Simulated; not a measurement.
Reactions of FH₅OSSi₂, SMILES `O[SiH2]S[SiH2]F`.

Computed with an electronic-structure code on PBE0-D4/def2-TZVP structures; ΔE is electronic, products minus reactants. CCSD(T)/CBS adds triple-zeta CCSD(T) − MP2 to the extrapolated MP2 energy (def2 sets, frozen cores). This one scheme is used for every species. Functionals use def2-TZVPP. No spin–orbit coupling; open shells (•) take unrestricted orbitals. For Ti outer-core shells are correlated without core-valence functions, which leaves a few kJ/mol of doubt a bond. Scalar relativity is left out up to krypton. One conformer a species, not always the lowest.

```json
{"reaction": "`O[SiH2]S[SiH2]F` → `F[SiH2][S]`• + `O[SiH2]`•", "PBE-D4 (kcal/mol)": "93.0", "CCSD(T)/CBS(def2) (kcal/mol)": "97.7"}
{"reaction": "`O[SiH2]S[SiH2]F` + `S[SiH2]Cl` → `F[SiH2]S[SiH2]Cl` + `O[SiH2]S`", "PBE-D4 (kcal/mol)": "0.8", "CCSD(T)/CBS(def2) (kcal/mol)": "0.5"}
{"reaction": "`O[SiH2]S[SiH2]F` + `CC1=CC(C(F)(F)F)=[O+][Ti-]([OH])([Cl])([Cl])[O]1` → `O[SiH2]S[SiH2]Cl` + `CC1=CC(C(F)(F)F)=[O+][Ti-]([OH])([F])([Cl])[O]1`", "PBE-D4 (kcal/mol)": "0.7", "CCSD(T)/CBS(def2) (kcal/mol)": "4.2"}
{"reaction": "`O[SiH2]S[SiH2]F` + CH₄ → `C[SiH2]S[SiH2]F` + H₂O", "PBE-D4 (kcal/mol)": "22.4", "CCSD(T)/CBS(def2) (kcal/mol)": "23.5"}
{"reaction": "`O[SiH2]S[SiH2]F` + CH₃OH → `CO[SiH2]S[SiH2]O` + H–F", "PBE-D4 (kcal/mol)": "6.9", "CCSD(T)/CBS(def2) (kcal/mol)": "6.7"}
{"reaction": "`O[SiH2]S[SiH2]F` + `COC(O)(Cl)Cl` → `CO[SiH2]S[SiH2]F` + `OC(O)(Cl)Cl`", "PBE-D4 (kcal/mol)": "2.6", "CCSD(T)/CBS(def2) (kcal/mol)": "3.2"}
```

Largest T1 diagnostic: 0.021, for `CC1=CC(C(F)(F)F)=[O+][Ti-]([OH])([Cl])([Cl])[O]1`.

Wall times of runs on species here (2 to 19 atoms): PBE-D4/def2-TZVPP single point (18 runs), 0.2 to 7 s each on 2 to 11 threads, plus one NVIDIA H100 GPU for 4 of the runs; PBE0-D4/def2-TZVP vibrational analysis (12 runs), 0.8 s to 2.8 min each on 2 to 4 threads, plus one NVIDIA H100 GPU for one of the runs. They ran on various AMD EPYC and Arm Neoverse processors (where recorded). Some hosts and some GPUs were shared with other jobs. The program was a development build.
